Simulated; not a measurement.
Bh III, 105 electrons, occupied as [Rn] 5f14 6d4 7s1 (the NIST ground configuration).

All-electron calculation, scalar-relativistic Kohn-Sham, r2SCAN, spin-polarised, spherical densities, finite nucleus; open shells are filled with parallel spins first (spin-orbit coupling, left out, can overturn this in heavy ions); meta-GGA in the generalised Kohn-Sham scheme; Fermi nuclear charge, rms radius 5.97 fm (estimated from 0.836 A^(1/3) + 0.57 fm). Program: a radial shooting solver on a logarithmic mesh with Libxc functionals.

Energy parts (eV):
part                       energy
total                 -1128842.39
kinetic                1439879.24
electron-nucleus      -2958066.64
Hartree                 406341.13
exchange-correlation    -16996.12

Orbitals (lengths in bohr, moments of r in powers of bohr; <r^-3> diverges for s and p1/2):
orbital	occ.	eigenvalue (eV)	<r^-3>
1s up	1	-170055.7	-
1s down	1	-170055.7	-
2s up	1	-33912.77	-
2s down	1	-33912.60	-
2p up	3	-26283.85	93310
2p down	3	-26283.70	93310
3s up	1	-8997.734	-
3s down	1	-8997.715	-
3p up	3	-6942.185	24110
3p down	3	-6942.162	24110
3d up	5	-5565.485	2256
3d down	5	-5565.393	2256
4s up	1	-2519.701	-
4s down	1	-2519.587	-
4p up	3	-1851.708	6860
4p down	3	-1851.623	6859
4d up	5	-1324.722	601.7
4d down	5	-1324.606	601.7
4f up	7	-817.5005	140.3
4f down	7	-817.3835	140.3
5s up	1	-632.9409	-
5s down	1	-632.6075	-
5p up	3	-415.6248	1854
5p down	3	-415.3599	1852
5d up	5	-228.1314	141.3
5d down	5	-227.9039	141.3
6s up	1	-118.2393	-
6s down	1	-117.1885	-
6p up	3	-64.4630	315.4
6p down	3	-61.8743	334.5
5f up	7	-55.7185	21.49
5f down	7	-55.1326	21.75
7s up	1	-24.3583	-
6d up	4	-23.1870	12.76
7s down	0	-19.0754	-
6d down	0	-18.6125	13.88

The highest occupied level is 6d up at -23.187 eV. The spin density at the nucleus is 1077 e/bohr^3 (1s 5, 2s -10, 3s 7, 4s 13, 5s 3, 6s -173, 7s 1232). The density falls to 0.001 e/bohr^3 at r = 3.98 bohr. Spin moment in Bohr magnetons: 5. Summed over all electrons, <r^2> = 60.73 bohr^2, which gives a Langevin (diamagnetic) susceptibility term of -48.1 x 10^-6 cm^3/mol.

Time and hardware: the calculation behind this took 0.34 s of wall time on one thread (processor not recorded).
